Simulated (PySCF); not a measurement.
Input for PySCF:
```python
from pyscf import gto, scf, dft

mol = gto.Mole()
mol.atom = '''
    C    -1.98606156    0.38777513   -0.02319402
    C    -0.63409118    0.43769205    0.54985105
    C     0.48260492   -0.15837745   -0.10825148
    C     1.81371040   -0.02607270    0.60358398
    O     0.37954257   -0.74434792   -1.18547737
    H    -1.96593829   -0.14902495   -0.96898695
    H    -2.37617628    1.39690193   -0.18006052
    H    -2.67898810   -0.10345583    0.66504900
    H    -0.48396581    0.93925237    1.49408330
    H     1.75744172   -0.48877297    1.58687357
    H     2.59133250   -0.51130391    0.02076336
    H     2.06297815    1.02508457    0.73416001
'''
mol.basis = 'cc-pvdz'
mol.spin = 1
mol.verbose = 4
mol.build()

mf = dft.ROKS(mol)
mf.xc = 'pbe0'
mf = mf.density_fit(auxbasis='def2-universal-jkfit')
mf.kernel()
```

Q: What does this run give for the nuclear repulsion energy, <S^2>, dipole moment, Mulliken (on the basis functions themselves) charges in atom order, total energy?

A: 
| Quantity | Result |
|---|---|
| nuclear repulsion energy | 167.8946 Eh |
| <S^2> | 0.750 |
| dipole moment | 2.95 D |
| Mulliken (on the basis functions themselves) charges in atom order | C1 -0.02, C2 -0.12, C3 0.05, C4 -0.05, O5 -0.24, H6 0.06, H7 0.06, H8 0.06, H9 0.02, H10 0.06, H11 0.05, H12 0.06 |
| total energy | -231.5558 Eh |

These values belong to the state on which the SCF converged, which isn't shown to be the lowest.
